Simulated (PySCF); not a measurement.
C2H6O2Si, SMILES O(C)[Si]OC (connectivity only; charge and spin as stated), neutral, multiplicity 1. Atoms are numbered in the order given.

```xyz
11

Si    -1.0186    -0.0418     0.0000
O      0.4094    -0.9360     0.0000
C      0.5116    -2.3411     0.0000
H      1.0652    -2.6793    -0.8922
H      1.0652    -2.6793     0.8922
H     -0.4769    -2.8391     0.0000
O     -0.3964     1.4979     0.0000
C      0.9310     1.9885     0.0000
H      1.0894     2.6169    -0.8922
H      1.0894     2.6169     0.8922
H      1.6675     1.1697     0.0000
```

The structure is a stationary point at B3LYP-D3(BJ)/def2-SVP. One conformer was computed; it need not be the lowest.

The numbers are results of PBE/def2-TZVP in PySCF, not measurements.

ESP charges are fitted to the potential on shells at 1.4 to 2.0 van der Waals radii. Atomic charges (e):

```json
[
 {"atom": "Si1", "meta-Löwdin": "?", "IAO": "0.74", "Mulliken": "0.25", "ESP fit": "-0.01"},
 {"atom": "O2", "meta-Löwdin": "?", "IAO": "-0.58", "Mulliken": "-0.28", "ESP fit": "0.09"},
 {"atom": "C3", "meta-Löwdin": "?", "IAO": "-0.22", "Mulliken": "-0.21", "ESP fit": "-0.45"},
 {"atom": "H4", "meta-Löwdin": "?", "IAO": "0.15", "Mulliken": "0.12", "ESP fit": "0.15"},
 {"atom": "H5", "meta-Löwdin": "?", "IAO": "0.15", "Mulliken": "0.12", "ESP fit": "0.15"},
 {"atom": "H6", "meta-Löwdin": "?", "IAO": "0.13", "Mulliken": "0.11", "ESP fit": "0.15"},
 {"atom": "O7", "meta-Löwdin": "?", "IAO": "-0.56", "Mulliken": "-0.26", "ESP fit": "-0.20"},
 {"atom": "C8", "meta-Löwdin": "?", "IAO": "-0.23", "Mulliken": "-0.22", "ESP fit": "-0.01"},
 {"atom": "H9", "meta-Löwdin": "?", "IAO": "0.15", "Mulliken": "0.12", "ESP fit": "0.07"},
 {"atom": "H10", "meta-Löwdin": "?", "IAO": "0.15", "Mulliken": "0.12", "ESP fit": "0.07"},
 {"atom": "H11", "meta-Löwdin": "?", "IAO": "0.14", "Mulliken": "0.12", "ESP fit": "-0.01"}
]
```

Question: Some entries are withheld; supply them. (An estimate is asked for; the answer gives what the named calculation found.)

Answer: 
- Si1, meta-Löwdin: 0.67
- O2, meta-Löwdin: -0.55
- C3, meta-Löwdin: -0.14
- H4, meta-Löwdin: 0.12
- H5, meta-Löwdin: 0.12
- H6, meta-Löwdin: 0.10
- O7, meta-Löwdin: -0.53
- C8, meta-Löwdin: -0.14
- H9, meta-Löwdin: 0.12
- H10, meta-Löwdin: 0.12
- H11, meta-Löwdin: 0.11

Question: Give the Mayer and Wiberg (Löwdin basis) orders of the bonds. (An estimate is asked for; the answer gives what the named calculation found.)

Answer: 
| bond | Mayer | Wiberg |
|---|---|---|
| Si1–O2 | 1.14 | 1.67 |
| O2–C3 | 0.99 | 1.54 |
| C3–H4 | 0.96 | 0.94 |
| C3–H5 | 0.96 | 0.94 |
| C3–H6 | 0.96 | 0.93 |
| Si1–O7 | 1.23 | 1.79 |
| O7–C8 | 0.95 | 1.50 |
| C8–H9 | 0.96 | 0.94 |
| C8–H10 | 0.96 | 0.94 |
| C8–H11 | 0.96 | 0.93 |
